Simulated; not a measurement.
C$_{2}$H$_{7}$AlS, SMILES `[CH3][AlH][CH2]S`, relaxed with RKS PBE0-D4/def2-TZVP in the Gaussian-basis code of the program from a PBE-D4/def2-SVP geometry. The force threshold is 0.005 eV/Å; the program also tests the step.

Total charge 0; spin multiplicity 1.

Start:

```xyz
11

C     0.536   -1.296    1.334
Al    0.360    0.438    0.424
C    -1.175    0.767   -0.779
S     0.054    0.226   -2.105
H     1.570   -1.694    1.262
H     0.307   -1.199    2.418
H    -0.153   -2.062    0.921
H     1.378    1.663    0.617
H    -1.964   -0.010   -0.806
H    -1.612    1.745   -1.052
H     0.699    1.422   -2.233
```

```
        step  energy (eV)  largest force (eV/Å)  largest move (Å)
           1  -19612.5312                 0.541             0.000
           2  -19612.5714                 0.261             0.041
           3  -19612.5776                 0.062             0.022
           4  -19612.5779                 0.013             0.009
           5  -19612.5780                 0.004             0.006
           6  -19612.5780                 0.007             0.011
           7  -19612.5781                 0.012             0.024
           8  -19612.5781                 0.011             0.013
9 (rejected)  -19612.5781                 0.012             0.019
          10  -19612.5782                 0.006             0.007
          11  -19612.5782                 0.003             0.001
```

End:

```xyz
11

C     0.534   -1.285    1.316
Al    0.376    0.430    0.396
C    -1.169    0.766   -0.761
S     0.030    0.223   -2.071
H     1.566   -1.648    1.321
H     0.223   -1.194    2.363
H    -0.091   -2.056    0.857
H     1.390    1.642    0.579
H    -1.950    0.005   -0.773
H    -1.593    1.730   -1.027
H     0.684    1.389   -2.199
```

Hardware: 2 threads of an Arm Neoverse V1 on a shared host. Wall time 55 s, peak host memory 0.42 GiB.
